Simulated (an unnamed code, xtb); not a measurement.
C3H5BN2O2: 4 structures ranked

4 gas-phase structures of C3H5BN2O2, from a drawn sample of its isomers (lower ones may exist). Each was relaxed with GFN2-xTB:

A. `C=NCOB(O)C#N`, a singlet
B. `OB(O)c1c[nH]cn1`, a singlet
C. `OB(O)c1ncc[nH]1`, a singlet
D. `OB(O)c1cc[nH]n1`, a singlet

**Question.** Make a reasoned guess at their ranking by r2SCAN-D4/def2-SVP//GFN2-xTB single-point energy.

**Answer.** Calculated order at r2SCAN-D4/def2-SVP//GFN2-xTB: C (0.0), B (46.5), D (60.4), A (203.5) kJ/mol.

Energies above the lowest of each column, in kJ/mol; the last columns are at r2SCAN-D4/def2-SVP geometries and were run for some of them only (a dash: not run or not comparable):

| structure | GFN2-xTB | HF/STO-3G | r2SCAN-D4/def2-SVP//GFN2-xTB | r2SCAN-D4/def2-SVP | CCSD(T)/def2-SVP + ΔMP2/def2-TZVPP |
| --- | --- | --- | --- | --- | --- |
| C | 0.0 | 0.0 | 0.0 | 0.0 | 0.0 |
| B | 36.1 | 43.7 | 46.5 | 47.0 | 37.8 |
| D | 65.6 | 46.5 | 60.4 | 60.1 | 58.1 |
| A | 238.0 | 111.8 | 203.5 | – | – |

Every level run on C puts it lowest or level with the lowest. Flexible structures stand in one conformer each, not always the lowest. Frequencies (GFN2-xTB) were run for B, C, D alone. ΔMP2 is the change of the MP2 energy from the smaller to the larger basis.

Over these structures GFN2-xTB departs from r2SCAN-D4/def2-SVP//GFN2-xTB by 13.6 kJ/mol on average once a common shift is removed. The r2SCAN-D4/def2-SVP//GFN2-xTB energy: about 1.8 s on a shared host (unnamed code, xtb 6.7.1).

Hardware for the timed runs behind this: 4 threads of Arm Neoverse V2. The machines were shared with other jobs. The unnamed code was a development build.
